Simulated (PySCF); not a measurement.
Vertical excitations of a molecule C4H11NSi from TDA-LC-ωPBE/def2-SVPD (PySCF), as energy in eV (oscillator strength): 4.29 (0.000), 7.16 (0.020), 7.74 (0.631), 7.94 (0.048), 8.17 (0.036), 8.46 (0.002). Lowest triplet (TDA): 3.71 eV. Geometry: B3LYP-D3(BJ)/def2-SVP. The geometry has at least one imaginary mode, so it is a saddle point at that level. One conformer was computed; it need not be the lowest.

Which structure fits?
A. C/N=C\CC[SiH3]
B. C/C=N\[SiH](C)C
C. C=CCCN[SiH3]
D. C[SiH2]N=C(C)C

D, C[SiH2]N=C(C)C
